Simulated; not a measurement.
All-electron atom: Fm3+ in [Rn] 5f10 7f1 (not the ground configuration). Calculated with a radial shooting solver on a logarithmic mesh with Libxc functionals: Dirac Kohn-Sham, PBEsol, spin-unpolarised, spherical densities, finite nucleus; open shells fill j = l - 1/2 first; Fermi nuclear charge, rms radius 5.89 fm (estimated from 0.836 A^(1/3) + 0.57 fm).

Unscreened Slater integrals over Kohn-Sham orbitals (hartree). Large and small components are both included. Empty in this configuration: 7f7/2.

F0(7f5/2,7f5/2): 0.11710
F2(7f5/2,7f5/2): 0.060492
F4(7f5/2,7f5/2): 0.042064
F0(7f5/2,5f7/2): 0.16827
F2(7f5/2,5f7/2): 0.018012
F4(7f5/2,5f7/2): 0.0073311
G2(7f5/2,5f7/2): 0.0055211
G4(7f5/2,5f7/2): 0.0043866
G6(7f5/2,5f7/2): 0.0034652
F0(7f5/2,5f5/2): 0.16847
F2(7f5/2,5f5/2): 0.017570
F4(7f5/2,5f5/2): 0.0071338
G0(7f5/2,5f5/2): 0.0047548
G2(7f5/2,5f5/2): 0.0054848
G4(7f5/2,5f5/2): 0.0043314
F0(7f5/2,6p3/2): 0.16455
F2(7f5/2,6p3/2): 0.027822
G2(7f5/2,6p3/2): 0.0093398
G4(7f5/2,6p3/2): 0.0069282
F0(7f5/2,7f7/2): 0.11684
F2(7f5/2,7f7/2): 0.060277
F4(7f5/2,7f7/2): 0.041900
G2(7f5/2,7f7/2): 0.060250
G4(7f5/2,7f7/2): 0.041888
G6(7f5/2,7f7/2): 0.032240
F0(5f7/2,5f7/2): 0.87171
F2(5f7/2,5f7/2): 0.43535
F4(5f7/2,5f7/2): 0.28527
F6(5f7/2,5f7/2): 0.20985
F0(5f7/2,5f5/2): 0.88262
F2(5f7/2,5f5/2): 0.44088
F4(5f7/2,5f5/2): 0.28902
G2(5f7/2,5f5/2): 0.44012
G4(5f7/2,5f5/2): 0.28861
G6(5f7/2,5f5/2): 0.21238
F0(5f7/2,6p3/2): 0.65833
F2(5f7/2,6p3/2): 0.27964
G2(5f7/2,6p3/2): 0.16558
G4(5f7/2,6p3/2): 0.12535
F0(5f7/2,7f7/2): 0.16791
F2(5f7/2,7f7/2): 0.018048
F4(5f7/2,7f7/2): 0.0074112
F6(5f7/2,7f7/2): 0.0046405
G0(5f7/2,7f7/2): 0.0049896
G2(5f7/2,7f7/2): 0.0057615
G4(5f7/2,7f7/2): 0.0045459
G6(5f7/2,7f7/2): 0.0035835
F0(5f5/2,5f5/2): 0.89397
F2(5f5/2,5f5/2): 0.44697
F4(5f5/2,5f5/2): 0.29324
F0(5f5/2,6p3/2): 0.66234
F2(5f5/2,6p3/2): 0.27635
G2(5f5/2,6p3/2): 0.15764
G4(5f5/2,6p3/2): 0.12027
F0(5f5/2,7f7/2): 0.16811
F2(5f5/2,7f7/2): 0.017622
F4(5f5/2,7f7/2): 0.0072276
G2(5f5/2,7f7/2): 0.0057353
G4(5f5/2,7f7/2): 0.0044962
G6(5f5/2,7f7/2): 0.0035384
F0(6p3/2,6p3/2): 0.57278
F2(6p3/2,6p3/2): 0.31524
F0(6p3/2,7f7/2): 0.16406
F2(6p3/2,7f7/2): 0.027455
G2(6p3/2,7f7/2): 0.0085867
G4(6p3/2,7f7/2): 0.0064656
F0(7f7/2,7f7/2): 0.11659
F2(7f7/2,7f7/2): 0.060077
F4(7f7/2,7f7/2): 0.041754
F6(7f7/2,7f7/2): 0.032138

The calculation behind this took 0.31 s on one thread (processor not recorded).
